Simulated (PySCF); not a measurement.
## trans-Zr(py)2F4: computed shieldings and shifts

trans-Zr(py)2F4, C10H10F4N2Zr, point group C1.

Bonds: Zr1-N2, Zr1-N13, Zr1-F24, Zr1-F25, Zr1-F26, Zr1-F27, N2-C3, N2-C7, C3-C4, C4-C5, C5-C6, C6-C7, N13-C14, N13-C18, C14-C15, C15-C16, C16-C17, C17-C18. C3 carries H8; C4 carries H9; C5 carries H10; C6 carries H11; C7 carries H12; C14 carries H19; C15 carries H20; C16 carries H21; C17 carries H22; C18 carries H23.

GIAO calculations in PySCF 2.14 on the PBE0-D3(BJ)/def2-SVP structure: isolated species, scalar relativity only through the core potential, equivalent atoms averaged; basis pcSseg-1 (def2-TZVP on Zr).

Task: Give the isotropic shieldings (ppm) with KT2, PBE0.

Result: 
```csv
atoms,environment,KT2,PBE0
F24/F25/F26/F27,fluorine bonded to Zr,17.1,65.3
N2/N13,"nitrogen bonded to 2 C, Zr",-25.9,-41.3
C3/C7/C14/C18,"carbon bonded to C, N, H",39.7,29.3
C5/C16,"carbon bonded to 2 C, H",50.4,38.8
C4/C6/C15/C17,"carbon bonded to 2 C, H",63.1,54.6
H8/H12/H19/H23,"hydrogen on a carbon bonded to C, N",22.44,22.22
H10/H21,hydrogen on a carbon bonded to 2 C,23.57,23.25
H9/H11/H20/H22,hydrogen on a carbon bonded to 2 C,23.96,23.69
HOMO–LUMO gap (eV),–,4.68,6.57
```

Task: And the chemical shifts, against references computed in the same way?

Result: 
| atoms | nucleus, reference | KT2 | PBE0 |
| --- | --- | --- | --- |
| F24/F25/F26/F27 | 19F, CFCl3 | 121.5 | 111.9 |
| N2/N13 | 15N, NH3 | 290.2 | 307.0 |
| C3/C7/C14/C18 | 13C, TMS | 143.5 | 155.1 |
| C5/C16 | 13C, TMS | 132.8 | 145.6 |
| C4/C6/C15/C17 | 13C, TMS | 120.2 | 129.8 |
| H8/H12/H19/H23 | 1H, TMS | 8.74 | 9.05 |
| H10/H21 | 1H, TMS | 7.61 | 8.02 |
| H9/H11/H20/H22 | 1H, TMS | 7.22 | 7.57 |

Task: Which part of the shielding of F24/F25/F26/F27 depends on the functional?

Result: Diamagnetic: KT2 482, PBE0 481 ppm; paramagnetic: KT2 -465, PBE0 -416 ppm. The diamagnetic part, set mainly by inner electrons, hardly moves; the paramagnetic part goes with low-lying magnetically allowed excitations and carries the spread.

Zr is described by an effective core potential, so it has no shielding of its own here; spin–orbit effects on the atoms bonded to it, which can be large, are absent, and the values of these neighbours are rough. Unscaled 19F shifts against computed CFCl3 carry errors that often reach 10 to 50 ppm. Experimental scales use liquid or dissolved standards, which lie at an offset from isolated NH3 (liquid NH3: subtract about 20 ppm). Unscaled 15N shifts of sp2 nitrogen often come out too high even then, by a few to some tens of ppm.

Wall-clock times with 27 atoms in the input: KT2/pcSseg-1 Zr:def2-TZVP NMR shielding, 77 s; PBE0/pcSseg-1 Zr:def2-TZVP NMR shielding, 88 s. They ran on 2 threads of AMD EPYC 9R45. Each time covers all that its run computed. The hosts were shared with other jobs, which can slow a run.
